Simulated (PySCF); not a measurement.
**Structure from NMR data**

The spectra below were simulated for a compound C₈H₁₁FO.

¹H NMR (600 MHz, computed): δ 6.30 (m, 1H), 5.85 (m, 1H), 5.79 (m, 1H), 3.06 (m, 1H), 2.84 (m, 1H), 2.49 (m, 1H), 2.29 (m, 1H), 1.37 (m, 1H), 1.22 (d, 3H).

¹³C{¹H} NMR (computed): δ 174.8 (C), 146.0 (CH), 129.6 (CH2), 52.8 (C), 37.5 (CH), 31.5 (CH2), 24.6 (CH2), 18.6 (CH3).

Level of theory: PBE0/pcSseg-1 with gauge-including orbitals, GFN2-xTB structure, in PySCF (fast rotation and ring inversion assumed for equivalent nuclei, single conformer, non-relativistic, no solvent).

δ = σ(ref) − σ, references computed at the same level: ¹H (σ = 31.72 ppm) and ¹³C (σ = 186.93 ppm) vs TMS.

**Question.** Choose the structure that fits.
A. C=C[C@@]1(C)C[C@@]1(C)C(=O)F
B. C=C(C)C1=C[C@@H](F)COC1
C. C=C[C@@H]1[C@@H](C(=O)F)C[C@@H]1C
D. C=CC(C=C)[C@H](C)C(=O)F
E. C=C[C@@]1(C(=O)F)CC[C@H]1C

**Answer.** E. 

The formula gives 3 degrees of unsaturation (1 ring in the answer). 8 carbon signals for 8 carbons: no two carbons are equivalent. Carbon types of the structure: 2 × C, 2 × CH, 3 × CH2, 1 × CH3, which accounts for all hydrogens. δC 174.8: carbonyl carbon. δC 146.0: alkene CH; an sp2 carbon of a C=C bond. δC 129.6: terminal =CH2 carbon; the olefinic region. δC 52.8: quaternary sp3 carbon α to a carbonyl; α to the electron-withdrawing carbonyl group. δC 37.5: sp3 CH in a ring; aliphatic region, no heteroatom directly attached.

The others: C=C(C)C1=C[C@@H](F)COC1 has carbons computed at 148.6, 146.4, 131.7, 118.1, 87.1, 71.2, 70.4, 24.0; C=C[C@@H]1[C@@H](C(=O)F)C[C@@H]1C has carbons computed at 176.0, 146.5, 125.8, 50.8, 40.0, 31.9, 26.9, 19.3, with a different DEPT pattern; C=C[C@@]1(C)C[C@@]1(C)C(=O)F would give 7 signals for carbon-bound and other non-exchanging H, not 9; C=CC(C=C)[C@H](C)C(=O)F has carbons computed at 173.4, 148.2, 145.1, 124.8, 121.3, 61.9, 47.7, 16.8, with a different DEPT pattern.

Splittings by ¹⁹F in the carbon and heteronuclear signals aren't shown, as no couplings were computed. Shifts are as computed. Against solution values, carbons near 30 ppm lie about +3 ppm off and those near 130 ppm about +5 ppm. Of 1211 compounds with measured shifts, 218 miss one by over three times the rms of a fit or turn the order of signals round; such compounds aren't used in these exercises. Multiplicities follow the n + 1 count of equivalent neighbours, as no J values were calculated; m marks all less simple cases, F and P coupling included.

Run times: 5 timed runs behind this (PBE0/pcSseg-1 NMR shielding; inputs of 21 atoms) took 51 s to 2.9 min of wall time each (median 91 s), on one thread of various AMD EPYC and Arm Neoverse processors (where recorded). Some hosts were shared, so the times are rough.
